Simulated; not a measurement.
Problem. Charge is removed step by step from the 3s down level of neutral cobalt, starting from [Ne] 3s(up 1, down 1) 3p6 3d7 4s2. Method: non-relativistic Kohn-Sham, TPSS, spin-polarised, spherical densities, point nucleus; open shells are filled with parallel spins first; meta-GGA in the generalised Kohn-Sham scheme; computed with a radial shooting solver on a logarithmic mesh with Libxc functionals. At the starting occupation the eigenvalue is -99.053 eV. Estimate the energy to remove one whole electron from this level, the eigenvalue at the end, and how far E(n) bends from a straight line.

Solution. Delta-SCF 106.43 eV; final eigenvalue -114.39 eV; the deviation from the straight line is -1.923 eV at 0.5 electron removed, the largest on the grid computed. Slater's transition state (half an electron removed) gives 106.28 eV. Integrating minus the eigenvalue over the occupation (Janak's theorem) gives 106.43 eV. The mean slope of the eigenvalue, de/dn, is 15.3 eV per electron.

Timing: 5 timed runs behind this took 0.2 to 0.22 s of wall time each (median 0.21 s), on one thread (processor not recorded).
